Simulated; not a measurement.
Results of a calculation; reference values are marked as such.
Charge is removed step by step from the 7s up level of neutral francium, starting from [Rn] 7s(up 1, down 0). Level of theory: scalar-relativistic Kohn-Sham, PBEsol, spin-polarised, spherical densities, point nucleus (a radial shooting solver on a logarithmic mesh with Libxc functionals).

removed (e)  E - E(0) (eV)  eigenvalue (eV)  E minus straight line (eV)
0                    0.000           -2.386                       0.000
0.1                  0.255           -2.724                      -0.156
0.2                  0.545           -3.065                      -0.278
0.3                  0.869           -3.409                      -0.366
0.4                  1.227           -3.754                      -0.419
0.5                  1.619           -4.101                      -0.438
0.6                  2.047           -4.451                      -0.422
0.7                  2.510           -4.806                      -0.371
0.8                  3.008           -5.170                      -0.284
0.9                  3.544           -5.543                      -0.160
1                    4.115           -5.836                       0.000

Removing the whole electron costs 4.115 eV by Delta-SCF, against 2.386 eV from minus the eigenvalue at the starting occupation. Slater's transition state (half an electron removed) gives 4.101 eV. Integrating minus the eigenvalue over the occupation (Janak's theorem) gives 4.114 eV. In this scalar-relativistic scheme the density is built from large components alone, so the theorem holds only approximately. The mean slope of the eigenvalue, de/dn, is 3.45 eV per electron. Ionisation energy of Fr in the NIST Atomic Spectra Database: 4.073 eV (measured).

Beside tabulated values, note that scalar-relativistic runs lack spin-orbit coupling.

Cost: 11 timed runs behind this took 0.51 to 0.67 s of wall time each (median 0.55 s), on one thread (processor not recorded).
